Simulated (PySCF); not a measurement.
Molecule: 3-Chloropyridine, C5H4ClN.

Structure with atom numbers: `[Cl:1][c:2]1[cH:3][cH:4][cH:5][n:6][cH:7]1`; H(Xn) means a hydrogen on atom n.

Geometry PBE0-D3(BJ)/def2-SVP throughout; GIAO in PySCF, gas phase, one conformer, non-relativistic; equivalent atoms averaged; basis pcSseg-1.

Question: How do the shifts δ (against TMS, NH3 at the same level) depend on the functional? (a selection of nuclei; ppm; last column core-seconds on shared hosts with different chips, so compare them loosely; the GGAs took longer than the global hybrids here, which isn't the general rule, and the cause wasn't traced)

Answer: 
```csv
functional,kind,C7,C5,C3,C4,N6,H(C7),H(C5),H(C3),H(C4),core-s
LDA,LDA,158.5,155.5,142.8,132.5,382.2,8.71,8.60,7.54,7.14,16
PBE,GGA,152.6,149.6,137.6,127.2,364.1,8.60,8.48,7.44,7.03,31
OPBE,GGA,146.3,143.5,131.9,122.0,342.7,8.65,8.56,7.52,7.15,35
KT2,GGA,144.0,140.7,129.7,119.5,338.5,8.36,8.22,7.30,6.84,30
PBE0,global hybrid,155.6,152.9,141.3,128.9,367.6,8.72,8.61,7.64,7.19,12
B97-2,global hybrid,152.2,149.6,138.1,125.9,357.1,8.64,8.53,7.57,7.11,22
CAM-B3LYP,range-separated hybrid,159.5,157.0,145.5,131.9,377.7,8.68,8.56,7.64,7.14,18
wB97X-D,range-separated hybrid,157.0,154.6,143.1,129.6,366.6,8.74,8.63,7.69,7.20,22
LC-wPBE,range-separated hybrid,161.5,159.4,148.1,133.4,368.9,8.82,8.73,7.84,7.35,34
```

Question: Which nucleus among those listed moves most, in ppm?

Answer: N6 (pyridine-type ring nitrogen): from 338.5 ppm with KT2 to 382.2 ppm with LDA. The smallest spread is 0.46 ppm, at H(C7). Proton shifts span only some 12 ppm, so a few tenths of a ppm matter as much there as several ppm in carbon.
